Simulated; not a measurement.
Reactions of `C[SiH2]C(O)(F)F`.

Computed with an electronic-structure code on PBE0-D4/def2-TZVP structures; ΔE is electronic, products minus reactants. CCSD(T)/CBS adds triple-zeta CCSD(T) − MP2 to the extrapolated MP2 energy (def2 sets, frozen cores). This one scheme is used for every species. DFT in def2-TZVPP. Each species was taken in one conformer, which may not be the lowest.

| reaction | MP2/CBS(def2) (kJ/mol) | PBE-D4 (kJ/mol) | ωB97X-V (kJ/mol) | CCSD(T)/CBS(def2) (kJ/mol) |
| --- | --- | --- | --- | --- |
| `C[SiH2]C(O)(F)F` + `C=CC(C)S` → `C[SiH2]C(C)S` + `C=CC(O)(F)F` | -24 | -19 | -23 | -24 |
| `C[SiH2]C(O)(F)F` + `OC[SiH2]O` → `O[SiH2]C(O)(F)F` + `CC[SiH2]O` | -159 | -133 | -144 | -151 |
| `C[SiH2]C(O)(F)F` + `N[Si](O)(F)F` → `N[SiH2]C(O)(F)F` + `C[Si](O)(F)F` | 7 | 6 | 6 | 8 |
| `C[SiH2]C(O)(F)F` → `F[C]F` + `C[SiH2]O` | 152 | 163 | 153 | 139 |
| `C[SiH2]C(O)(F)F` + NH₃ → `N[SiH2]C(O)(F)F` + CH₄ | -57 | -50 | -55 | -55 |
| `C[SiH2]C(O)(F)F` → `OC(F)([SiH3])CF` | 95 | 94 | 91 | 91 |
| `C[SiH2]C(O)(F)F` + HCl → `OC(F)(F)[SiH2]Cl` + CH₄ | -97 | -91 | -92 | -92 |
| `C[SiH2]C(O)(F)F` → `C[SiH2]OC(F)F` | -116 | -96 | -109 | -112 |
| `C[SiH2]C(O)(F)F` + H₂ → `OC(F)(F)[SiH3]` + CH₄ | -15 | -18 | -21 | -19 |
| `C[SiH2]C(O)(F)F` + `C=N` → `C=N[SiH2]C` + `OC(F)F` | -72 | -58 | -62 | -65 |

Largest T1 diagnostic: 0.017, for `F[C]F`.

Wall-clock times of runs on species here: CCSD(T)/def2-TZVPP single point (23 runs), 0.1 s to 7 min each. They ran on 2 to 4 threads of various AMD EPYC, Arm Neoverse and Intel Xeon processors (where recorded), plus one NVIDIA H100 GPU for one of the runs. Some shared hosts and GPUs; development build.
